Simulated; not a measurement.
C3H4Si, SMILES `C#C[C][SiH3]` (charge 0, multiplicity 3).

Cartesian coordinates (Å):
```xyz
8

C      2.6411    -0.5760     0.1410
C      1.4113    -0.3094     0.1110
C      0.1565    -0.0418     0.0781
Si    -1.6065     0.3487     0.0260
H      3.6824    -0.7925     0.1751
H     -1.8003     1.8113     0.2005
H     -2.3117    -0.3725     1.1167
H     -2.1728    -0.0679    -1.2827
```
Charge 0, spin multiplicity 3.

**Question.** Give the CASSCF energy, the corrected energy and the weight of the reference for frozen-core fic-MRCISD+Q@CASSCF(2e,2o)/cc-pVTZ // PBE0-D3(BJ)/def2-TZVP.

**Answer.** 
```yaml
CASSCF energy: -404.7551 Ha
corrected_energy: -405.3535 Ha
weight_of_the_reference: 0.849
```
